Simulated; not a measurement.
Coupled-cluster diagnostics for InMe2(TeMe) (C₃H₉InTe).

Geometry of the singlet (PBE-D4/def2-SVP):

```xyz
14

In   -0.1870    0.5632   -0.5653
C    -1.2715    0.4935    1.3339
H    -2.2874    0.0886    1.1535
H    -1.3669    1.5179    1.7439
H    -0.7531   -0.1510    2.0681
C    -0.5397    1.9117   -2.2475
H    -0.8833    2.9000   -1.8847
H    -1.3269    1.4786   -2.8969
H     0.3836    2.0360   -2.8446
Te    1.8474   -1.2404   -0.8993
C     1.6156   -2.2715    1.0249
H     1.1846   -1.5836    1.7734
H     2.6223   -2.5912    1.3499
H     0.9622   -3.1518    0.8908
```

In the def2 sets In, Te take a core potential; there is no spin–orbit coupling. Correlated methods freeze 11 core orbitals; core or outer-core shells of In, Te are correlated, in sets that lack core-valence functions.

Estimate the CCSD(T) correlation energy, the shares of MP2 and (T), T1 and the reference's ⟨S²⟩ for: charge 0, singlet, own geometry in def2-SVP; charge 1, doublet, vertical in def2-SVP; and the rough time on 2 threads of AMD EPYC 7R13 on a shared host and a share (18 GiB) of an NVIDIA H100 80GB HBM3.


```tsv
state	basis	correlation (eV)	MP2 share (%)	(T) share (%)	T1	⟨S²⟩ (pure)	wall time
charge 0, singlet, own geometry	def2-SVP	-20.108	88.2	3.1	0.010	0.00 (0.00)	8.5 s
charge 1, doublet, vertical	def2-SVP	-19.394	87.4	3.1	0.010	0.76 (0.75)	6.5 s
```
Customary marks for T1 are 0.02 (closed shells), 0.045 (open shells) and about 0.05 (3d metals). T1 stays under 0.02 throughout.
